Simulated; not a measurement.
Reactions of `O=[CH][Al]([OH])[SiH3]`.

Calculated with an electronic-structure code (gas phase, PBE0-D4/def2-TZVP geometries, no zero-point term in ΔE). CBS: MP2 limit from def2 TZ/QZ plus the TZ coupled-cluster correction, frozen cores. This one scheme is used for every species. For Br, Sc outer-core shells are correlated without core-valence functions, which leaves a few kJ/mol of doubt a bond. Scalar relativity is left out up to krypton. Each species was taken in one conformer, which may not be the lowest.

(1) Order these by ΔE at CCSD(T)/CBS, lowest first. (An estimate is asked.)
A. `O=[CH][Al]([OH])[SiH3]` + HCl → `[OH][Al]([SiH3])[Cl]` + `C=O`
B. `O=[CH][Al]([OH])[SiH3]` + `[NH2][Sc]([OH])[OH]` → `[NH2][Sc]([OH])[O][SiH3]` + `O=[CH][AlH][OH]`
C. `O=[CH][Al]([OH])[SiH3]` + `COCN` → `O=[CH][AlH][OH]` + `COC(N)[SiH3]`
D. `O=[CH][Al]([OH])[SiH3]` + `C=C[Si](N)(O)F` → `C=C[Si](N)(F)O[SiH3]` + `O=[CH][AlH][OH]`
E. `O=[CH][Al]([OH])[SiH3]` + `COB(O)S` → `COB(S)O[SiH3]` + `O=[CH][AlH][OH]`
F. `O=[CH][Al]([OH])[SiH3]` + `OCC(F)(F)F` → `[OH][Al]([OH])[SiH3]` + `O=CCC(F)(F)F`
G. `O=[CH][Al]([OH])[SiH3]` + `O[SiH](O)S` → `O[SiH](O)S[SiH3]` + `O=[CH][AlH][OH]`
H. `O=[CH][Al]([OH])[SiH3]` + `N[SiH](F)Br` → `F[SiH](Br)N[SiH3]` + `O=[CH][AlH][OH]`

Largest T1 diagnostic: 0.016, for `[NH2][Sc]([OH])[OH]`.

## Answers

(1) F (-55.9 kcal/mol), A (-45.5 kcal/mol), B (-25.4 kcal/mol), D (-22.9 kcal/mol), E (-18.8 kcal/mol), G (-13.6 kcal/mol), H (-11.1 kcal/mol), C (+9.0 kcal/mol).

Wall-clock times of runs on species here (2 to 15 atoms): PBE0-D4/def2-TZVP relaxation (20 runs), 0.65 s to 2.5 min each on 2 to 4 threads, plus one NVIDIA H100 GPU for 4 of the runs; PBE0-D4/def2-TZVP vibrational analysis (14 runs), 1.5 s to 3.8 min each on 2 to 4 threads, plus one NVIDIA H100 GPU for one of the runs. They ran on various AMD EPYC and Arm Neoverse processors (where recorded). Some hosts and some GPUs were shared, so the times are rough. The program was a development build.
